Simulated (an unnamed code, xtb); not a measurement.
# Relative energy of two isomers of C2H6FSi+

We compare I, `CC[SiH+]F`, a singlet, with II, `C[Si+](C)F`, a singlet. Both are isolated ions in the gas phase, relaxed with PBE0-D3(BJ)/def2-SVP; each stands in its lowest conformer found.

Problem. Which of the two would you expect CCSD(T)/def2-SVP + ΔMP2/def2-TZVPP electronic energies to favour?

Solution. Structure II; the calculation gives E(II) − E(I) = −23.7 kcal/mol.

The same difference at several levels:

```tsv
level	geometry	E(II) − E(I) (kcal/mol)	departure from the last row (kcal/mol)	job, with rough time for the two
PBE0-D3(BJ)/def2-SVP	PBE0-D3(BJ)/def2-SVP	−24.1	−0.4	optimisation, 5.2 min
HF/def2-SVP	PBE0-D3(BJ)/def2-SVP	−22.1	+1.6	part of the CCSD(T) run
MP2/def2-SVP	PBE0-D3(BJ)/def2-SVP	−22.0	+1.7	part of the CCSD(T) run
CCSD(T)/def2-SVP	PBE0-D3(BJ)/def2-SVP	−21.2	+2.5	single point
CCSD(T)/def2-SVP + ΔMP2/def2-TZVPP	PBE0-D3(BJ)/def2-SVP	−23.7		single point, 27 s
```

As drawn, II has 1 C–Si, 1 C–H in place of 1 C–C, 1 Si–H.

None of the levels shown reverses the order. The largest departure from CCSD(T)/def2-SVP + ΔMP2/def2-TZVPP is that of CCSD(T)/def2-SVP, 2.5 kcal/mol. Levels run at GFN2-xTB geometries aren't shown. The last row adds to CCSD(T) the change of the MP2 difference between the two basis sets, here −2.5 kcal/mol.

With harmonic frequencies from PBE0-D3(BJ)/def2-SVP (ideal gas, rigid rotor, one conformer each, 298.15 K, 1 atm): on the last row, ΔE + ΔZPE = −23.9 kcal/mol. A mode under 50 cm⁻¹ makes harmonic enthalpies and free energies unreliable, so none is given.

The correlated steps freeze 8 core orbitals. Codes used: unnamed code; the last row on 1 thread of Arm Neoverse V2 on a shared host.

Run times: 14 timed runs behind this (inputs of 10 atoms), on one thread of Arm Neoverse V2. The machines were shared with other jobs. The unnamed code was a development build.
